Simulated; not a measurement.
Reactions of Cl3H3OSi2 (`Cl[SiH2]O[SiH](Cl)Cl`).

Computed with an electronic-structure code on PBE0-D4/def2-TZVP structures; ΔE is electronic, products minus reactants. CBS: MP2 limit from def2 TZ/QZ plus the TZ coupled-cluster correction, frozen cores. This one scheme is used for every species. Double bonds are as drawn, so ΔE can hold a change between cis and trans. Functionals use def2-TZVPP. For Ge outer-core shells are correlated without core-valence functions, which leaves a few kJ/mol of doubt a bond. Scalar relativity is left out up to krypton. One conformer a species, not always the lowest.

| reaction | r2SCAN-D4 (eV) | PBE0-D4 (eV) | CCSD/CBS(def2) (eV) |
| --- | --- | --- | --- |
| `Cl[SiH2]O[SiH](Cl)Cl` + `N[CH2][GeH3]` → `Cl[SiH](Cl)[GeH3]` + `NCO[SiH2]Cl` | 1.33 | 1.25 | 1.49 |
| `Cl[SiH2]O[SiH](Cl)Cl` + `C=C[N]([GeH3])[SiH2]Cl` → `C=CN([SiH2]Cl)[SiH2]Cl` + `Cl[SiH](Cl)[O][GeH3]` | 0.26 | 0.25 | 0.30 |
| `Cl[SiH2]O[SiH](Cl)Cl` + `C[SiH3]` → `[SiH3][SiH2]Cl` + `CO[SiH](Cl)Cl` | 2.12 | 1.99 | 2.21 |
| `Cl[SiH2]O[SiH](Cl)Cl` + `C[SiH2]S[SiH2]Cl` → `Cl[SiH2]S[SiH](Cl)Cl` + `C[SiH2]O[SiH2]Cl` | 0.14 | 0.12 | 0.14 |
| `Cl[SiH2]O[SiH](Cl)Cl` + `C[SiH]1[SiH2][SiH2]1` → `Cl[SiH2]O[SiH2]Cl` + `C[Si]1(Cl)[SiH2][SiH2]1` | 0.13 | 0.12 | 0.11 |
| `Cl[SiH2]O[SiH](Cl)Cl` + `[SiH3][NH][GeH3]` → `[SiH3]N[SiH2]Cl` + `Cl[SiH](Cl)[O][GeH3]` | 0.07 | 0.07 | 0.11 |
| `Cl[SiH2]O[SiH](Cl)Cl` + `O/C=C/[SiH3]` → `[SiH3]O[SiH](Cl)Cl` + `O/C(Cl)=C/[SiH3]` | 1.66 | 1.66 | 1.75 |
| `Cl[SiH2]O[SiH](Cl)Cl` + `C=NC` → `C=N[SiH2]Cl` + `CO[SiH](Cl)Cl` | 1.03 | 1.01 | 1.08 |
| `Cl[SiH2]O[SiH](Cl)Cl` + `C=C[SiH2]N[SiH2]O` → `C=C[SiH2]N[SiH](Cl)Cl` + `O[SiH2]O[SiH2]Cl` | -0.11 | -0.12 | -0.11 |

Question: Give the CCSD(T)/CBS values in the same order. (An estimate is asked.)

Answer: The calculation gave: 1.47, 0.29, 2.18, 0.13, 0.11, 0.10, 1.71, 1.06, -0.11 eV.

Largest T1 diagnostic: 0.014, for `C[SiH]1[SiH2][SiH2]1`.

Wall times of runs on species here (8 to 15 atoms): PBE0-D4/def2-TZVPP single point (26 runs), 0.7 to 9 s each on 2 to 4 threads, plus one NVIDIA H100 GPU for 6 of the runs; PBE0-D4/def2-TZVP vibrational analysis (17 runs), 18 s to 5.6 min each on 2 to 4 threads, plus one NVIDIA H100 GPU for one of the runs. They ran on various AMD EPYC, Arm Neoverse and Intel Xeon processors (where recorded). Some hosts and some GPUs were shared, so the times are rough. The program was a development build.
